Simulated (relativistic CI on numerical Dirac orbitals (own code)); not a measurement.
No²⁷⁺: computed level list

Computed by Dirac-Coulomb-Breit CI, separate exchange-only KLI orbitals for each configuration, a model potential for QED, unscaled Slater integrals (own radial code, finite nucleus).

Configurations in the expansion (outside the closed core [Kr] 4d10 4f14): 5s2 5p6 5d7, 5s2 5p6 5d6 5f, 5s2 5p5 5d8, 5s2 5p6 5d6 6s, 5s2 5p6 5d6 5g, 5s 5p6 5d8, 5s2 5p5 5d7 5f, 5s2 5p6 5d6 6p, 5s2 5p6 5d5 5f 6s, 5s2 5p5 5d7 5g, 5s 5p6 5d7 5f, 5s2 5p6 5d5 6s 6p, 5s2 5p6 5d6 6d, 5s2 5p5 5d7 6s, 5s2 5p6 5d6 7s, 5s2 5p6 5d6 6f, 5s2 5p6 5d6 7p, 5s2 5p6 5d6 7f, 5s2 5p6 5d5 6s2, 5s2 5p6 5d4 5f 6s2, 5s2 5p6 5d4 5g 6s2, 5s2 5p5 5d5 5f 6s2, 5p6 5d9, 5p5 5d10, 5p5 5d9 5f, 5p6 5d8 6s, 5p5 5d9 6s, 5p5 5d8 5f 6s. Double excitations out of closed p, d and f shells are left out; levels of such configurations are missing from the list, as are those of other unlisted configurations, and high levels can miss mixing partners. These lack a partner that the ground configuration has and come out too high: 5s2 5p5 5d7 5g.

The lowest level is 5s2 5p6 5d7 4F_9/2, with 57 % of that term; Hund's rules for 5s2 5p6 5d7 give 4F with J = 9/2, in agreement.

```
No.  Configuration  Term     J  E (cm⁻¹)   %     Next component (%)
  1    5s2 5p6 5d7    4F   9/2         0  57                  36 2G
  2    5s2 5p6 5d7    2P   3/2     28287  49                  28 2D
  3    5s2 5p6 5d7    2D   5/2     47575  49                  24 4P
  4    5s2 5p6 5d7    4F   7/2    156629  84                  14 2G
  5    5s2 5p6 5d7    2H   9/2    172883  37                  36 4F
  6    5s2 5p6 5d7    4P   3/2    179043  36                  30 4F
  7    5s2 5p6 5d7    4P   5/2    182049  57                  22 4F
  8    5s2 5p6 5d7    4P   1/2    187037  51                  48 2P
  9    5s2 5p6 5d7    2H  11/2    191572  99    1 5s2 5p5 5d7 5f 2H
 10    5s2 5p6 5d7    2F   7/2    206450  55                  42 2G
 11    5s2 5p6 5d7    2F   5/2    214886  60                  32 2D
 12    5s2 5p6 5d7    2D   3/2    259830  87                   7 4F
 13    5s2 5p6 5d7    4F   5/2    331991  63                  32 2D
 14    5s2 5p6 5d7    4P   3/2    339387  37                  34 4F
 15    5s2 5p6 5d7    2H   9/2    352128  57                  37 2G
 16    5s2 5p6 5d7    2P   1/2    352892  51                  48 4P
 17    5s2 5p6 5d7    2G   7/2    358435  44                  43 2F
 18    5s2 5p6 5d7    2D   5/2    414722  69                  20 2F
 19    5s2 5p6 5d7    2D   3/2    524341  53                  24 4F
 20    5p5 5d8(3F)   4G°  11/2   1230568  86                  9 2H°
 21    5p5 5d8(1D)   2D°   5/2   1241251  51                 16 2F°
 22    5p5 5d8(3F)   4F°   9/2   1241786  44                 26 2G°
 23    5p5 5d8(1D)   2P°   1/2   1252898  38                 23 2S°
 24    5p5 5d8(1D)   2F°   7/2   1255546  48                 38 4D°
 25    5p5 5d8(3F)   4D°   7/2   1266431  21                 17 2F°
 26    5p5 5d8(1D)   2P°   3/2   1280931  21  13 5s2 5p6 5d6 5f 2P°
 27     5d6(3F) 5f   4G°   9/2   1285893  22                 19 2H°
 28     5d6(3F) 5f   4H°  11/2   1291754  22                 20 4G°
 29     5d6(3P) 5f   4F°   5/2   1297041  16                 16 4D°
 30     5d6(3P) 5f   4D°   3/2   1305800  26                 13 4F°
```

Energies count from the lowest computed level; ° marks odd parity. Percentages are summed over parent terms; the parents shown are those of the largest component, closed shells are left out there.

The mean weight of the leading LS term, summed over parents, in these 30 levels is 50 %, and that of the leading jj configuration (from the same eigenvectors) 90 %, so jj coupling describes them better and the LS labels are nominal.

At this charge energies of transitions that change n are usually good to better than 1 %, and those within a shell (Δn = 0) to a few per cent. Terms inside the open d or f shell come out 10 to 20 % too wide with unscaled integrals.

LS names give the leading component of a level, which can be under half, so a name can repeat, a term be missing and a line seem to break the LS rules.

Time and hardware: the run behind this needed 7.9 s (wall time) on one thread of AMD EPYC 9B45 (Zen 5). The host was shared, so the time is rough.
